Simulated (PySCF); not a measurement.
**Structure revision by computed shifts**

A compound C$_{4}$H$_{7}$F$_{3}$O$_{2}$Si gives the data below (simulated from a calculation) and was assigned the structure `FC(F)(F)OC1(O[SiH3])CC1`.

¹³C{¹H} NMR (computed): δ 155.2 (CH), 133.1 (C), 95.6 (CH2), 66.0 (CH2).

¹H NMR (400 MHz, computed): δ 6.58 (m, 1H), 5.15 (s, 2H), 4.43 (m, 2H), 4.38 (m, 1H), 4.20 (m, 1H).

PySCF 2.14.0 with density-fitted response routines calculation with GFN2-xTB geometry and PBE0/pcSseg-1 with gauge-including orbitals; in vacuum, fast rotation and ring inversion assumed for equivalent nuclei, relativity neglected, one conformer.

Chemical shifts δ = σref − σ; ¹H and ¹³C against TMS, all at this level.

**Question.** Compare with the shifts computed for the proposed structure, pairing carbons in order of shift.

**Answer.** Numbering as in the mapped SMILES `[F:1][C:2]([F:3])([F:4])[O:5][C:6]1([O:7][SiH3:8])[CH2:9][CH2:10]1`. Each H is labelled by its parent atom.

| atom | computed for proposal | given list | difference |
| --- | --- | --- | --- |
| C2 | 132.1 | 155.2 | -23.1 |
| C6 | 90.9 | 133.1 | -42.2 |
| C9 | 16.4 | 95.6 | -79.2 |
| C10 | 16.4 | 66.0 | -49.6 |

The rms difference is 52.6 ppm and the largest -79.2 ppm at C9 (three-membered-ring carbon). The proposal also would give 3 carbon signals, not 4. The carbon types in order of shift don't match either: C, C, CH2, CH2 for the proposal against CH, C, CH2, CH2 in the data. The proposal doesn't fit.

**Question.** Which isomer fits?

**Answer.** SMILES C=CO[SiH2]OCC(F)(F)F.

1. Carbon types of the structure: 1 × C, 1 × CH, 2 × CH2, leaving 2 H on heteroatoms.
2. δC 155.2: alkene carbon bearing oxygen; an sp2 carbon further deshielded by the attached heteroatom.
3. δC 133.1: CF3 carbon; 3 electronegative neighbours deshield it.
4. δC 95.6: β carbon of an enol-ether or enamine type C=C; the O or N lone pair pushes π density onto this β carbon and shields it.
5. δC 66.0: sp3 CH2 bonded to O; deshielded by the electronegative neighbour.

This is the structure that produced the data.

Splittings by ¹⁹F in the carbon and heteronuclear signals aren't shown, as no couplings were computed. Shifts are as computed. Against solution values, carbons near 30 ppm lie about +3 ppm off and those near 130 ppm about +5 ppm. Of 1211 compounds with measured shifts, 218 miss one by over three times the rms of a fit or turn the order of signals round; such compounds aren't used in these exercises. Multiplicities follow the n + 1 count of equivalent neighbours, as no J values were calculated; m marks all less simple cases, F and P coupling included.

Of two timed runs behind this (PBE0/pcSseg-1 NMR shielding; inputs of 17 atoms), the shorter took 40 s of wall time and the longer 51 s, on one thread of Arm Neoverse V1 (where recorded). Some hosts were shared with other jobs.
